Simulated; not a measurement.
Total energies of C$_{2}$H$_{9}$GeN, SMILES `CC[NH][GeH3]`.

```xyz
13

C    -1.0806    1.4002    0.9655
C    -0.6566    0.0570    0.4056
N     0.6450    0.1408   -0.2344
Ge    1.2274   -1.2988   -1.2185
H    -0.3814    1.7384    1.7361
H    -2.0720    1.3397    1.4212
H    -1.1021    2.1541    0.1761
H    -1.3824   -0.2648   -0.3500
H    -0.6942   -0.6986    1.2073
H     1.3463    0.4872    0.4074
H     2.6462   -0.9700   -1.7065
H     0.2532   -1.4632   -2.3965
H     1.2512   -2.6222   -0.4132
```

Charge 0, multiplicity 1. Correlated methods include outer-core shells of Ge, which these sets cover unevenly. Scalar relativity is left out up to krypton. All single points use the PBE0-D4/def2-TZVP geometry. It is one conformer, not always the lowest. Basis def2-TZVPP.

RPA on PBE orbitals: Hartree–Fock energy of these orbitals -2210.78010 Eh, correlation -1.38498 Eh (frozen core).

```tsv
functional	kind	energy without D4 (Eh)	D4 term (kJ/mol)
B3LYP	global hybrid, 20 %	-2213.48632	-35.8
PBE-QIDH	double hybrid	-2212.65865	–
```

Problem. Give the same for LDA (SPW92), PBE, revPBE, BLYP, r2SCAN, B97M-V, PBE0, r2SCANh, r2SCAN0, HSE06 (plane-wave form), BHLYP, CAM-B3LYP, LC-ωPBE, ωB97X-V, ωB97M-V, B2PLYP. (An estimate is asked.)

Solution. The program gave:
| functional | kind | energy without D4 (Eh) | D4 term (kJ/mol) |
| --- | --- | --- | --- |
| LDA (SPW92) | LDA | -2209.02761 | – |
| PBE | GGA | -2212.92176 | -22.4 |
| revPBE | GGA | -2213.22218 | -73.7 |
| BLYP | GGA | -2213.40571 | -49.7 |
| r2SCAN | meta-GGA | -2213.33521 | -5.7 |
| B97M-V | meta-GGA with VV10 | -2213.03647 | – |
| PBE0 | global hybrid, 25 % exact exchange | -2213.00035 | -18.8 |
| r2SCANh | meta-GGA hybrid, 10 % | -2213.32235 | -6.0 |
| r2SCAN0 | meta-GGA hybrid, 25 % | -2213.30442 | -6.6 |
| HSE06 (plane-wave form) | screened hybrid | -2212.99234 | -17.4 |
| BHLYP | global hybrid, 50 % | -2213.32273 | -25.9 |
| CAM-B3LYP | range-separated hybrid | -2213.47773 | -18.9 |
| LC-ωPBE | long-range corrected hybrid | -2213.08182 | – |
| ωB97X-V | range-separated hybrid GGA with VV10 | -2213.20112 | – |
| ωB97M-V | range-separated hybrid meta-GGA with VV10 | -2213.22951 | – |
| B2PLYP | double hybrid | -2212.93477 | – |

B3LYP takes the VWN-RPA correlation (the form of Gaussian; ORCA's B3LYP/G). HSE06 is the plane-wave form, built on full-range PBE exchange. The double hybrids freeze the cores in their second-order part.

LC-ωPBE has ω = 0.4 bohr⁻¹.

Wall times of runs on this molecule (13 atoms): LC-wPBE/def2-TZVPP single point, 4 s on 2 threads; PBE0-D4/def2-TZVPP single point, 4.8 s on 2 threads; wB97X-V/def2-TZVPP single point, 11 s on 2 threads; wB97M-V/def2-TZVPP single point, 16 s on 2 threads; PBE0-D4/def2-TZVP relaxation, 21 s on one NVIDIA H100 GPU, with 2 threads; PBE0-D4/def2-TZVP vibrational analysis, 75 s on one NVIDIA H100 GPU, with 2 threads. The processor was AMD EPYC 7R13. The hosts and some GPUs were shared, and the program was a development build.
